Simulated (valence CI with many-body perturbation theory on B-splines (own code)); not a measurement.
**Ts104+: key properties**

Computed by relativistic CI+MBPT: three valence electrons over a frozen Dirac-Fock core [Ne], radial functions for each j: 11 s, 11 p, 10 d, 8 f, 5 g, 2 h, with the one-electron correlation potential Σ1 (screened to all orders), the two-electron term Σ2, the three-electron term Σ3, Breit, model QED; selected single and double excitations, second order for the rest, scaled by the run's own slope (own B-spline code, finite nucleus).

No measured spectrum was set against this ion. As an estimate, large intervals hold to a few tenths of a per cent, small ones and those within an open d or f shell to about a per cent. The start configuration was taken from a lighter ion of the sequence.

Levels are named by their leading jj configuration (3d3/2^4 stands for four electrons in 3d with j = 3/2), which in mixed levels can hold well under half, so a name can repeat and another be missing.

Rates and lifetimes use the calculated energies. Strong lines usually hold to 10 to 20 %, long lifetimes can be off by a factor of two.

Problem. What is the ground level?

Solution. (3s^2 3p1/2) J=1/2, composition 100 % 3s2 3p 2P°, g = 0.605.

Problem. How well does LS coupling describe the low levels?

Solution. Among the lowest 20 levels the leading LS term, summed over configurations, holds 60 % on average. For single configurations the figures are 57 % in LS and 94 % in jj coupling. Terms mix most in the J = 3/2 level at 37696 × 10³ cm⁻¹, where the leading one holds 37 %.

Problem. Where does the other parity begin?

Solution. At (3s 3p1/2^2) J=1/2, 2634.5 × 10³ cm⁻¹.

Problem. What is the ionisation energy?

Solution. 22239 eV.

Problem. Among levels below 116140 × 10³ cm⁻¹, which E1 lines absorb most strongly from the ground level?

Solution. to (3s^2 3d3/2) J=3/2 at 0.2851 nm, f = 1.14; to (3s 3p1/2 3p3/2) J=1/2 at 0.2903 nm, f = 0.433; to (3s 3p1/2 3p3/2) J=3/2 at 0.2919 nm, f = 0.193.

The calculation behind this needed 92 s on one thread of Arm Neoverse V1. The host was shared with other jobs.
